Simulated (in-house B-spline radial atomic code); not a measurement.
Orbital energies and mean radii along the 26-electron series, configuration [Ar] 3d8. The effective charge is n√(-2ε), a non-relativistic measure. Computed with an all-electron radial atomic-structure program (B-spline basis): Dirac-Hartree-Fock, average of the configuration, finite nuclei.

```
  ion   Z  energy of 3p1/2 (Eh)  mean radius of 3p1/2 (bohr)  energy of 2s1/2 (Eh)  mean radius of 2s1/2 (bohr)  energy of 3s1/2 (Eh)  mean radius of 3s1/2 (bohr)  energy of 3d5/2 (Eh)  mean radius of 3d5/2 (bohr)  effective charge of 3p1/2
Ra62+  88               -304.22                      0.14346               -860.12                     0.060209               -315.73                      0.15268               -253.54                      0.14138                     73.999
Ac63+  89                -314.1                      0.14105                -886.6                     0.059208               -325.83                       0.1502               -261.16                      0.13944                     75.191
Th64+  90               -324.19                      0.13868               -913.63                     0.058228               -336.15                      0.14778                -268.9                      0.13755                     76.389
Pa65+  91                -334.5                      0.13637               -941.34                     0.057263               -346.69                       0.1454               -276.75                      0.13571                     77.595
 U66+  92               -345.03                       0.1341                -969.6                     0.056319               -357.45                      0.14308               -284.71                      0.13392                     78.807
Np67+  93                     ?                            ?                     ?                            ?                     ?                            ?                     ?                            ?                          ?
Pu68+  94               -366.78                      0.12971              -1028.17                     0.054474               -379.66                      0.13856               -300.97                      0.13048                     81.253
Am69+  95                     ?                            ?                     ?                            ?                     ?                            ?                     ?                            ?                          ?
Cm70+  96               -389.49                      0.12548              -1089.53                     0.052688               -402.86                      0.13421               -317.69                       0.1272                      83.73
Bk71+  97               -401.22                      0.12342              -1121.28                     0.051817               -414.83                       0.1321               -326.22                      0.12562                     84.982
Cf72+  98                     ?                            ?                     ?                            ?                     ?                            ?                     ?                            ?                          ?
Es73+  99               -425.45                      0.11942              -1187.03                     0.050116               -439.54                      0.12799               -343.61                      0.12257                     87.511
```

**Question.** Fill in the row of Np67+.

**Answer.** energy of 3p1/2 (Eh): -355.79; mean radius of 3p1/2 (bohr): 0.13188; energy of 2s1/2 (Eh): -998.6; mean radius of 2s1/2 (bohr): 0.055386; energy of 3s1/2 (Eh): -368.45; mean radius of 3s1/2 (bohr): 0.14079; energy of 3d5/2 (Eh): -292.78; mean radius of 3d5/2 (bohr): 0.13218; effective charge of 3p1/2: 80.026.

**Question.** Fill in the row of Am69+.

**Answer.** energy of 3p1/2 (Eh): -378.01; mean radius of 3p1/2 (bohr): 0.12757; energy of 2s1/2 (Eh): -1058.48; mean radius of 2s1/2 (bohr): 0.053575; energy of 3s1/2 (Eh): -391.13; mean radius of 3s1/2 (bohr): 0.13637; energy of 3d5/2 (Eh): -309.28; mean radius of 3d5/2 (bohr): 0.12882; effective charge of 3p1/2: 82.487.

**Question.** Fill in the row of Cf72+.

**Answer.** energy of 3p1/2 (Eh): -413.2; mean radius of 3p1/2 (bohr): 0.1214; energy of 2s1/2 (Eh): -1153.76; mean radius of 2s1/2 (bohr): 0.05096; energy of 3s1/2 (Eh): -427.05; mean radius of 3s1/2 (bohr): 0.13003; energy of 3d5/2 (Eh): -334.86; mean radius of 3d5/2 (bohr): 0.12407; effective charge of 3p1/2: 86.242.

**Question.** How does the screening of 3p1/2 change?

**Answer.** Z less the effective charge goes from 14.00 at Z = 88 to 11.49 at Z = 99; as the effective charge is taken from the energy by the non-relativistic formula, relativistic binding enters this too.

Cost: 12 timed runs behind this needed 0.34 to 0.64 s of wall time each (median 0.55 s), on one thread (processor not recorded).
